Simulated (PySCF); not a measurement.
The PySCF input:
```python
from pyscf import gto, scf, solvent

mol = gto.M(
    atom='''
B    -0.000000   -0.000000   -0.199076
H     0.000000    0.000000    0.995381
''',
    basis='aug-cc-pvdz',
    charge=1,
    spin=1,
    verbose=4,
)

mf = scf.UHF(mol)
mf = mf.PCM()
mf.with_solvent.method = 'IEF-PCM'
mf.with_solvent.eps = 8.93
mf.with_solvent.lebedev_order = 41
mf.kernel()
```

Q: What does this run give for the total energy, nuclear repulsion energy, HOMO energy, <S^2>, Mulliken (on the basis functions themselves) charges in atom order, number of basis functions?

A: 
| Item | Value |
|---|---|
| total energy | -24.919851 Ha |
| nuclear repulsion energy | 2.2151 Eh |
| HOMO energy | -16.59 eV |
| <S^2> | 0.754 |
| Mulliken (on the basis functions themselves) charges in atom order | B1 0.43, H2 0.57 |
| number of basis functions | 32 |

These values belong to the state on which the SCF converged, which isn't shown to be the lowest.
